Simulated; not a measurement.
Consider the redistribution: `[NH2][Zn][AlH][F]` + `FCOC(F)[SiH3]` → `[NH2][Zn][O]CF` + `[F][AlH][CH](F)[SiH3]`.

Program: an electronic-structure code. Geometries: PBE0-D4/def2-TZVP. ΔE: electronic, gas phase. CCSD(T)/CBS is the MP2 limit (def2-TZVPP, def2-QZVPP) plus CCSD(T) − MP2 in def2-TZVPP, frozen cores. DFT in def2-TZVPP. B3LYP here is the variant with VWN-RPA as its local correlation; programs differ in this. Scalar relativity is left out up to krypton. One conformer a species, not always the lowest.

```
             level  ΔE (kJ/mol)  difference from CCSD(T)/CBS
           PBE0-D4        -41.5                         16.2
           ωB97X-V        -48.2                          9.5
           ωB97M-V        -49.4                          8.3
              PBE0        -40.1                         17.6
             B3LYP        -44.5                         13.2
     HF/def2-TZVPP        -44.3                         13.4
SCS-MP2/def2-TZVPP        -60.3                         -2.6
    MP2/def2-QZVPP        -66.6                         -8.9
SCS-MP2/def2-QZVPP        -63.4                         -5.7
    CCSD/CBS(def2)        -57.2                          0.5
       CCSD(T)/CBS        -57.7                            0
```

Largest T1 diagnostic among the species: 0.016.

In def2-TZVPP, CCSD(T) changes the Hartree–Fock value by −9.8 kJ/mol (the triples alone add −0.5 kJ/mol) and MP2 by −19.1 kJ/mol.

Wall times of runs on species here (7 to 12 atoms): PBE0-D4/def2-TZVPP single point (4 runs), 2.9 to 5.5 s each on 2 to 4 threads; CCSD(T)/def2-TZVPP single point (2 runs), 2.2 to 8.3 min each on 4 threads. They ran on AMD EPYC 7R13 or Arm Neoverse V1. The hosts were shared with other jobs. The program was a development build.
